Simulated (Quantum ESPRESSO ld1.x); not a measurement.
ld1.x (Quantum ESPRESSO 7.5) input

```
 &input
    atom='Es',
    iswitch=1,
    rel=2,
    dft='SLA-VWN',
    config='[Hg] 5f11 6p4 6d2',
    rel_dist='average',
    verbosity='high',
    lsmall=.true.,
    prefix='ld1',
    max_out_wfc=37,
    file_charge='ld1.rho',
 /
```

Command: `OMP_NUM_THREADS=1 ld1.x < ld1.in > ld1.out`

It prints (banner and zero overlaps left out):

```
     Program LD1 v.7.5 starts

     --------------------------- All-electron run ----------------------------

     dirac relativistic calculation

     atomic number is 99.00
     dft =SLA-VWN   lsd =0 sic =0 latt =0  beta=0.20 tr2=1.0E-14
     Exchange-correlation= SLA-VWN
                           (   1   2   0   0   0   0   0)
     mesh =2151 r(mesh) =  99.97100 a.u. xmin = -8.00 dx = 0.00800
     1 Ry =  13.60569312 eV, c = 137.03599908

     n l j   nl                  e(Ry)          e(Ha)          e(eV)
     Spin orbit split results
     1 0 0.5 1S 1( 2.00)  -10208.438598600   -5104.219299300-138892.8828375
     2 0 0.5 2S 1( 2.00)   -1962.863578126    -981.431789063 -26706.1194863
     2 1 0.5 2P 1( 2.00)   -1896.542648070    -948.271324035 -25803.7772643
     2 1 1.5 2P 1( 4.00)   -1488.472914627    -744.236457314 -20251.7056983
     3 0 0.5 3S 1( 2.00)    -507.753854960    -253.876927480  -6908.3431326
     3 1 0.5 3P 1( 2.00)    -477.733897272    -238.866948636  -6499.9008007
     3 1 1.5 3P 1( 4.00)    -381.898589636    -190.949294818  -5195.9950147
     4 0 0.5 4S 1( 2.00)    -135.674213626     -67.837106813  -1845.9417153
     4 1 0.5 4P 1( 2.00)    -121.899704654     -60.949852327  -1658.5299733
     4 1 1.5 4P 1( 4.00)     -95.984880791     -47.992440396  -1305.9408325
     3 2 1.5 3D 1( 4.00)    -336.002752226    -168.001376113  -4571.5503353
     3 2 2.5 3D 1( 6.00)    -317.466278275    -158.733139137  -4319.3487591
     5 0 0.5 5S 1( 2.00)     -32.185527549     -16.092763774   -437.9064108
     5 1 0.5 5P 1( 2.00)     -26.548193042     -13.274096521   -361.2065675
     5 1 1.5 5P 1( 4.00)     -19.858007086      -9.929003543   -270.1819504
     4 2 1.5 4D 1( 4.00)     -74.589091775     -37.294545888  -1014.8362930
     4 2 2.5 4D 1( 6.00)     -69.970719397     -34.985359699   -952.0001357
     6 0 0.5 6S 1( 2.00)      -5.738861922      -2.869430961    -78.0811942
     5 2 1.5 5D 1( 4.00)     -11.708085760      -5.854042880   -159.2966219
     5 2 2.5 5D 1( 6.00)     -10.719045651      -5.359522826   -145.8400457
     4 3 2.5 4F 1( 6.00)     -41.746497525     -20.873248762   -567.9900343
     4 3 3.5 4F 1( 8.00)     -40.471860596     -20.235930298   -550.6477154
     5 3 2.5 5F 1( 4.71)      -1.878944600      -0.939472300    -25.5643436
     5 3 3.5 5F 1( 6.29)      -1.741904175      -0.870952087    -23.6998137
     6 1 0.5 6P 1( 1.33)      -4.052049506      -2.026024753    -55.1309421
     6 1 1.5 6P 1( 2.67)      -2.975405974      -1.487702987    -40.4824606
     6 2 1.5 6D 1( 0.80)      -1.219566314      -0.609783157    -16.5930450
     6 2 2.5 6D 1( 1.20)      -1.147564393      -0.573782196    -15.6134090
     Averaged results
     1 0     1S 1( 2.00)  -10208.438598600   -5104.219299300-138892.8828375
     2 0     2S 1( 2.00)   -1962.863578126    -981.431789063 -26706.1194863
     2 1     2P 1( 6.00)   -1624.496159108    -812.248079554 -22102.3962203
     3 0     3S 1( 2.00)    -507.753854960    -253.876927480  -6908.3431326
     3 1     3P 1( 6.00)    -413.843692182    -206.921846091  -5630.6302767
     4 0     4S 1( 2.00)    -135.674213626     -67.837106813  -1845.9417153
     4 1     4P 1( 6.00)    -104.623155412     -52.311577706  -1423.4705461
     3 2     3D 1(10.00)    -324.880867855    -162.440433928  -4420.2293896
     5 0     5S 1( 2.00)     -32.185527549     -16.092763774   -437.9064108
     5 1     5P 1( 6.00)     -22.088069071     -11.044034536   -300.5234895
     4 2     4D 1(10.00)     -71.818068349     -35.909034174   -977.1345986
     6 0     6S 1( 2.00)      -5.738861922      -2.869430961    -78.0811942
     5 2     5D 1(10.00)     -11.114661695      -5.557330847   -151.2226762
     4 3     4F 1(14.00)     -41.018133566     -20.509066783   -558.0801378
     5 3     5F 1(11.00)      -1.800635786      -0.900317893    -24.4988979
     6 1     6P 1( 4.00)      -3.334287151      -1.667143576    -45.3652878
     6 2     6D 1( 2.00)      -1.176365161      -0.588182581    -16.0052634

     final scf error:  7.4E-15 reached in  29 iterations

     Etot =  -67975.281498 Ry,  -33987.640749 Ha, -924850.820017 eV

     Ekin =   87450.341644 Ry,   43725.170822 Ha, 1189822.511909 eV
     Encl = -179301.182031 Ry,  -89650.591016 Ha,-2439516.859307 eV
     Eh   =   24941.935137 Ry,   12470.967568 Ha,  339352.315365 eV
     Exc  =   -1066.376248 Ry,    -533.188124 Ha,  -14508.787984 eV

     normalization and overlap integrals

     s(1S/1S) =  1.000000  <r> =   0.0122  <r2> =    0.0002  r(max) =   0.0070
     LC norm =  0.84786959 + SC norm =  0.15213041 =  1.00000000
     s(2S/2S) =  1.000000  <r> =   0.0502  <r2> =    0.0031  r(max) =   0.0430
     LC norm =  0.96361204 + SC norm =  0.03638796 =  1.00000000
     s(2P/2P) =  1.000000  <r> =   0.0402  <r2> =    0.0021  r(max) =   0.0307
     LC norm =  0.96348169 + SC norm =  0.03651831 =  1.00000000
     s(2P/2P) =  1.000000  <r> =   0.0515  <r2> =    0.0032  r(max) =   0.0400
     LC norm =  0.97016813 + SC norm =  0.02983187 =  1.00000000
     s(3S/3S) =  1.000000  <r> =   0.1314  <r2> =    0.0199  r(max) =   0.1226
     LC norm =  0.98739067 + SC norm =  0.01260933 =  1.00000000
     s(3P/3P) =  1.000000  <r> =   0.1229  <r2> =    0.0178  r(max) =   0.1131
     LC norm =  0.98743348 + SC norm =  0.01256652 =  1.00000000
     s(3P/3P) =  1.000000  <r> =   0.1430  <r2> =    0.0238  r(max) =   0.1328
     LC norm =  0.98941565 + SC norm =  0.01058435 =  1.00000000
     s(4S/4S) =  1.000000  <r> =   0.2837  <r2> =    0.0911  r(max) =   0.2706
     LC norm =  0.99528936 + SC norm =  0.00471064 =  1.00000000
     s(4P/4P) =  1.000000  <r> =   0.2809  <r2> =    0.0900  r(max) =   0.2663
     LC norm =  0.99539501 + SC norm =  0.00460499 =  1.00000000
     s(4P/4P) =  1.000000  <r> =   0.3196  <r2> =    0.1160  r(max) =   0.3051
     LC norm =  0.99616379 + SC norm =  0.00383621 =  1.00000000
     s(3D/3D) =  1.000000  <r> =   0.1227  <r2> =    0.0177  r(max) =   0.1020
     LC norm =  0.98951257 + SC norm =  0.01048743 =  1.00000000
     s(3D/3D) =  1.000000  <r> =   0.1285  <r2> =    0.0193  r(max) =   0.1061
     LC norm =  0.98998076 + SC norm =  0.01001924 =  1.00000000
     s(5S/5S) =  1.000000  <r> =   0.5776  <r2> =    0.3734  r(max) =   0.5515
     LC norm =  0.99836904 + SC norm =  0.00163096 =  1.00000000
     s(5P/5P) =  1.000000  <r> =   0.5958  <r2> =    0.3991  r(max) =   0.5649
     LC norm =  0.99847500 + SC norm =  0.00152500 =  1.00000000
     s(5P/5P) =  1.000000  <r> =   0.6776  <r2> =    0.5157  r(max) =   0.6420
     LC norm =  0.99876475 + SC norm =  0.00123525 =  1.00000000
     s(4D/4D) =  1.000000  <r> =   0.3134  <r2> =    0.1132  r(max) =   0.2908
     LC norm =  0.99637613 + SC norm =  0.00362387 =  1.00000000
     s(4D/4D) =  1.000000  <r> =   0.3245  <r2> =    0.1211  r(max) =   0.3003
     LC norm =  0.99655254 + SC norm =  0.00344746 =  1.00000000
     s(6S/6S) =  1.000000  <r> =   1.2673  <r2> =    1.7943  r(max) =   1.1605
     LC norm =  0.99960161 + SC norm =  0.00039839 =  1.00000000
     s(5D/5D) =  1.000000  <r> =   0.7426  <r2> =    0.6266  r(max) =   0.6790
     LC norm =  0.99898145 + SC norm =  0.00101855 =  1.00000000
     s(5D/5D) =  1.000000  <r> =   0.7707  <r2> =    0.6749  r(max) =   0.7011
     LC norm =  0.99904530 + SC norm =  0.00095470 =  1.00000000
     s(4F/4F) =  1.000000  <r> =   0.3077  <r2> =    0.1101  r(max) =   0.2518
     LC norm =  0.99689313 + SC norm =  0.00310687 =  1.00000000
     s(4F/4F) =  1.000000  <r> =   0.3130  <r2> =    0.1138  r(max) =   0.2559
     LC norm =  0.99696558 + SC norm =  0.00303442 =  1.00000000
     s(5F/5F) =  1.000000  <r> =   1.0952  <r2> =    1.4587  r(max) =   0.8360
     LC norm =  0.99949252 + SC norm =  0.00050748 =  1.00000000
     s(5F/5F) =  1.000000  <r> =   1.1301  <r2> =    1.5597  r(max) =   0.8563
     LC norm =  0.99951847 + SC norm =  0.00048153 =  1.00000000
     s(6P/6P) =  1.000000  <r> =   1.4054  <r2> =    2.2201  r(max) =   1.2572
     LC norm =  0.99967873 + SC norm =  0.00032127 =  1.00000000
     s(6P/6P) =  1.000000  <r> =   1.6599  <r2> =    3.0991  r(max) =   1.4636
     LC norm =  0.99977097 + SC norm =  0.00022903 =  1.00000000
     s(6D/6D) =  1.000000  <r> =   2.3965  <r2> =    6.5997  r(max) =   1.9677
     LC norm =  0.99989683 + SC norm =  0.00010317 =  1.00000000
     s(6D/6D) =  1.000000  <r> =   2.5163  <r2> =    7.2677  r(max) =   2.0645
     LC norm =  0.99990730 + SC norm =  0.00009270 =  1.00000000

     LC charge = 96.09526782 + SC charge =  0.90473219 = 97.00000000

     ------------------------ End of All-electron run ------------------------
```

Run on one thread of a shared host, so times are rough (Intel(R) Xeon(R) Processor @ 2.60GHz): 0.92 s of CPU time, 0.95 s wall, 29 iterations on 2151 mesh points.
